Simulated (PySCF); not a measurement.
Isomers of C5H7F3O, one GFN2-xTB conformer each. Single-point energies are computed at PBE0/pcSseg-1 (PySCF, gas phase, no added dispersion term), electronic only.

```csv
SMILES,GFN2-xTB relative energy (kJ/mol)
CC[C@@](F)(CF)C(=O)F,70.2
FC(F)(F)[C@@H]1CCOC1,0.0
FC(F)[C@H](F)C1COC1,117.0
COCCC(F)=C(F)F,156.5
CC[C@H](C=O)C(F)(F)F,74.6
C=CCCOC(F)(F)F,75.3
C=C(CO)C(F)(F)CF,156.7
C=CO[C@@H](C)C(F)(F)F,102.4
CO[C@H](C)C(F)=C(F)F,157.3
FC[C@@H]1CO[C@H]1C(F)F,102.7
```

Conformers: `[CH3:1][CH2:2][C@@:3]([F:4])([CH2:5][F:6])[C:7](=[O:8])[F:9]` with C1–C2–C3–F4 57°, C2–C3–C5–F6 168°, C2–C3–C7–O8 -61°; `[F:1][C:2]([F:3])([F:4])[C@@H:5]1[CH2:6][CH2:7][O:8][CH2:9]1` with C2–C5–C6–C7 -110°, C5–C6–C7–O8 -31°, C6–C7–O8–C9 42°, C7–O8–C9–C5 -35°; `[F:1][CH:2]([F:3])[C@H:4]([F:5])[CH:6]1[CH2:7][O:8][CH2:9]1` with F1–C2–C4–F5 -154°, C2–C4–C6–C7 -70°; `[CH3:1][O:2][CH2:3][CH2:4][C:5]([F:6])=[C:7]([F:8])[F:9]` with C1–O2–C3–C4 -179°, O2–C3–C4–C5 64°, C3–C4–C5–F6 68°; `[CH3:1][CH2:2][C@H:3]([CH:4]=[O:5])[C:6]([F:7])([F:8])[F:9]` with C1–C2–C3–C4 -74°, C2–C3–C4–O5 4°; `[CH2:1]=[CH:2][CH2:3][CH2:4][O:5][C:6]([F:7])([F:8])[F:9]` with C1–C2–C3–C4 -120°, C2–C3–C4–O5 -68°, C3–C4–O5–C6 177°; `[CH2:1]=[C:2]([CH2:3][OH:4])[C:5]([F:6])([F:7])[CH2:8][F:9]` with C1–C2–C3–O4 112°, C2–C3–O4–H 180°, C1–C2–C5–F6 22°, C2–C5–C8–F9 -178°; `[CH2:1]=[CH:2][O:3][C@@H:4]([CH3:5])[C:6]([F:7])([F:8])[F:9]` with C1–C2–O3–C4 1°, C2–O3–C4–C5 152°; `[CH3:1][O:2][C@H:3]([CH3:4])[C:5]([F:6])=[C:7]([F:8])[F:9]` with C1–O2–C3–C4 -167°, O2–C3–C5–F6 75°; `[F:1][CH2:2][C@@H:3]1[CH2:4][O:5][C@H:6]1[CH:7]([F:8])[F:9]` with F1–C2–C3–C4 47°, O5–C6–C7–F8 -170°.

Problem. What does PBE0/pcSseg-1 give for the same structures?

Solution. 
| SMILES | PBE0/pcSseg-1 E (Eh) | PBE0/pcSseg-1 (kJ/mol) | GFN2-xTB (kJ/mol) | point group |
| --- | --- | --- | --- | --- |
| FC(F)(F)[C@@H]1CCOC1 | -568.86251 | 0.0 | 0.0 | C1 |
| CC[C@H](C=O)C(F)(F)F | -568.86113 | 3.6 | 74.6 | C1 |
| CC[C@@](F)(CF)C(=O)F | -568.85614 | 16.7 | 70.2 | C1 |
| C=CCCOC(F)(F)F | -568.84284 | 51.6 | 75.3 | C1 |
| C=CO[C@@H](C)C(F)(F)F | -568.83346 | 76.3 | 102.4 | C1 |
| C=C(CO)C(F)(F)CF | -568.81364 | 128.3 | 156.7 | C1 |
| FC[C@@H]1CO[C@H]1C(F)F | -568.81272 | 130.7 | 102.7 | C1 |
| FC(F)[C@H](F)C1COC1 | -568.80574 | 149.0 | 117.0 | C1 |
| CO[C@H](C)C(F)=C(F)F | -568.79220 | 184.6 | 157.3 | C1 |
| COCCC(F)=C(F)F | -568.79161 | 186.1 | 156.5 | C1 |

Both levels put the same isomer lowest; measured from each level's own lowest isomer, the values differ by up to 71.0 kJ/mol (CC[C@H](C=O)C(F)(F)F: 74.6 against 3.6). As drawn, the highest has a C=C bond outside aromatic rings, which the lowest lacks. Neighbours about 10 kJ/mol apart or less (FC(F)(F)[C@@H]1CCOC1 and CC[C@H](C=O)C(F)(F)F; C=C(CO)C(F)(F)CF and FC[C@@H]1CO[C@H]1C(F)F; CO[C@H](C)C(F)=C(F)F and COCCC(F)=C(F)F) can change places with a better method, another conformer or zero-point energy.

Problem. Which frontier levels, dipoles and rotational constants go with these structures?

Solution. 
| SMILES | HOMO (eV, PBE0/pcSseg-1) | LUMO (eV) | dipole (D) | A, B, C (MHz) |
| --- | --- | --- | --- | --- |
| FC(F)(F)[C@@H]1CCOC1 | -7.74 | 1.12 | 1.51 | 3080, 1211, 1084 |
| CC[C@H](C=O)C(F)(F)F | -8.01 | -1.28 | 1.92 | 2293, 1247, 982.9 |
| CC[C@@](F)(CF)C(=O)F | -9.20 | -0.85 | 3.86 | 1919, 1447, 1190 |
| C=CCCOC(F)(F)F | -7.87 | 0.08 | 2.80 | 3656, 760.1, 728.3 |
| C=CO[C@@H](C)C(F)(F)F | -7.11 | 0.65 | 2.05 | 2338, 1343, 1087 |
| C=C(CO)C(F)(F)CF | -8.32 | -0.73 | 4.47 | 2092, 1318, 1057 |
| FC[C@@H]1CO[C@H]1C(F)F | -7.72 | 1.17 | 1.70 | 2504, 1118, 938.4 |
| FC(F)[C@H](F)C1COC1 | -7.41 | 1.40 | 1.23 | 2421, 1181, 953.1 |
| CO[C@H](C)C(F)=C(F)F | -7.49 | 0.39 | 1.67 | 2107, 1192, 967.2 |
| COCCC(F)=C(F)F | -7.07 | 0.74 | 2.86 | 2338, 942.9, 839.1 |

Timing: 10 timed runs behind this (PBE0/pcSseg-1 NMR shielding; inputs of 16 atoms) took 25 to 95 s of wall time each (median 47 s), on one thread of various Arm Neoverse processors (where recorded). Some hosts were shared with other jobs, which can slow a run.
